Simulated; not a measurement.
Reaction (redistribution): `O[SiH2]I` + `[OH][In]([F])[CH2]F` → `O[SiH](I)CF` + `[OH][InH][F]`

Gas-phase electronic energies from the program, PBE0-D4/def2-TZVP geometries. CBS: MP2 limit from def2 TZ/QZ plus the TZ coupled-cluster correction, frozen cores. Functionals use def2-TZVPP. B3LYP here is the variant with VWN-RPA as its local correlation; programs differ in this. def2 core potentials past Kr. For I, In outer-core shells are correlated without core-valence functions, which leaves a few kJ/mol of doubt a bond. One conformer a species, not always the lowest.

| level | ΔE (kJ/mol) |
| --- | --- |
| B3LYP | -17.9 |
| MP2/def2-QZVPP | -21.8 |

**Question.** What does CCSD(T)/CBS give? (An estimate is asked.)

**Answer.** The calculation gave: -23.3 kJ/mol. The listed levels differ from it by 5.4, 1.5 kJ/mol.

Largest T1 diagnostic among the species: 0.017.

The D4 term adds −5.1 kJ/mol with B3LYP and −2.8 kJ/mol with PBE0; it sums over pairs of atoms, weighted by their polarisabilities, and B3LYP, whose exchange is more repulsive, gets the larger term. From PBE to PBE0 (25 % exact exchange), in def2-TZVPP and without D4, ΔE moves by −4.6 kJ/mol.

CCSD(T)/CBS has its own doubt, a few kJ/mol and more with outer-core shells, so smaller differences from it don't rank the levels.

Wall times of runs on species here (5 to 9 atoms): PBE0-D4/def2-TZVPP single point (4 runs), 1.5 to 14 s each on 2 to 4 threads; CCSD(T)/def2-TZVPP single point (4 runs), 11 s to 3.3 min each on 2 to 4 threads, plus one NVIDIA H100 GPU for one of the runs. They ran on various AMD EPYC, Arm Neoverse and Intel Xeon processors. The hosts and some GPUs were shared with other jobs. The program was a development build.
